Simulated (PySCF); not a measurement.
Start geometry of `[GeH3][c]1ccco1` from GFN2-xTB (Å):
```
atom  x, y, z in Å
Ge1    2.162    0.051   -0.230
C2     0.247    0.012   -0.005
C3    -0.611   -0.073    1.055
C4    -1.918   -0.068    0.516
C5    -1.762    0.020   -0.833
O6    -0.464    0.068   -1.156
H7     2.478    0.854   -1.443
H8     2.713   -1.325   -0.410
H9     2.809    0.656    0.969
H10   -0.338   -0.130    2.090
H11   -2.842   -0.122    1.056
H12   -2.473    0.058   -1.635
```

**Question.** What comes out of this run: PBE0-D3(BJ)/def2-SVP geometry optimisation, gas phase in PySCF 2.14.0?

**Answer.** 
```
atom  x, y, z in Å
Ge1    2.110    0.067   -0.084
C2     0.188    0.022    0.106
C3    -0.640    0.133    1.192
C4    -1.977    0.015    0.703
C5    -1.862   -0.155   -0.645
O6    -0.568   -0.154   -1.011
H7     2.531    1.232   -0.997
H8     2.620   -1.251   -0.691
H9     2.695    0.262    1.323
H10   -0.327    0.282    2.224
H11   -2.901    0.053    1.276
H12   -2.588   -0.287   -1.443
```

The energy falls by 2.6 kcal/mol over 14 energy and gradient evaluations, the largest force component goes from 0.0163 to 3.1e-04 Eh/bohr, and the atoms move by 0.301 Å rms after alignment. The bond that changes most is Ge1–H7 (ends: germanium bonded to C and 3 H; Ge–H hydrogen), which lengthens by 0.050 Å. Bonds longer at the end by more than 0.005 Å: 9 of 12; shorter: 0. Among the angles that change most is Ge1–C2–O6, from 114.9° to 118.3°. Among the dihedrals that turn most is H7–Ge1–C2–C3, from -150° to -119°. Rotational constants go from 8487, 1274, 1122 to 8370, 1256, 1107 MHz. The orientation of the end geometry is arbitrary; only internal coordinates are fixed.

The run used 132 basis functions and 93 SCF cycles in all. Cost: about 2.4 min of CPU time on one thread; the machine was shared, so the figure is rough.

PBE0-D3(BJ)/def2-SVP frequencies: not computed here.
